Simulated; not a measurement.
Input (CCSD(T)/aug-cc-pV(D+d)Z): A basis named .json is the Basis Set Exchange file of that set.

Input:
```yaml
crystal:
  periodic: [false, false, false]
  atoms:
    - {symbol: Al, position_ang: [-0.00653357, 0.01315504, -0.00794229]}
    - {symbol: F, position_ang: [-1.39024871, -0.84274989, -0.23757517]}
    - {symbol: F, position_ang: [0.07204872, 1.54413220, -0.58607768]}
    - {symbol: O, position_ang: [1.32366063, -0.62215038, 0.79430802]}
    - {symbol: H, position_ang: [1.35945132, -1.50625337, 1.16166128]}
basis:
  gaussian:
    orbitals: aug-cc-pV_D+d_Z.json
total_charge: 1
magnetization: {spin_polarized: true, initial_magnetization: 1}
correlation: {method: ccsd_t, electrons: outside_noble_gas}
```

End of the output:

```
mean field evaluation 64: about -14042.8790 eV, gradient 1.4e-3 eV
mean field evaluation 96: about -14039.7556 eV, gradient 3.0e-1 eV
mean field -14043.42250600 eV, -516.0862581219 hartree, gradient 1.9e-6 eV, S^2 0.755494; 5 other end points of the search recorded, 0 dependent functions left out
determinant -14043.42250600 eV, -516.0862581219 hartree, with singles and doubles -14060.56974500 eV, -516.7164075323 hartree
determinant -14042.87904156 eV, -516.0662861720 hartree, with singles and doubles -14060.08394321 eV, -516.6985546456 hartree
determinant -14041.17814503 eV, -516.0037793775 hartree, with singles and doubles -14058.22826015 eV, -516.6303595512 hartree
determinant -14043.42250600 eV, -516.0862581219 hartree, with singles and doubles -14060.60089232 eV, -516.7175521751 hartree
determinant -14042.87904156 eV, -516.0662861720 hartree, with singles and doubles -14060.12703289 eV, -516.7001381623 hartree
8 core orbitals not correlated
reference -14043.42250600 eV, -516.0862581219 hartree; 12, 11 occupied and 90, 91 virtual orbitals, 1062 factors
second order -16.74454864 eV of doubles, -0.00000000 eV of singles
coupled cluster: 0.77 GiB planned
cycle   1  -17.17838573 eV  change    5.9e-7 eV  update   4.3e-6
perturbative correction -0.37894883 eV, -0.0139261125 hartree
Total energy: -14060.97984055 eV, -516.7314782659 hartree
```
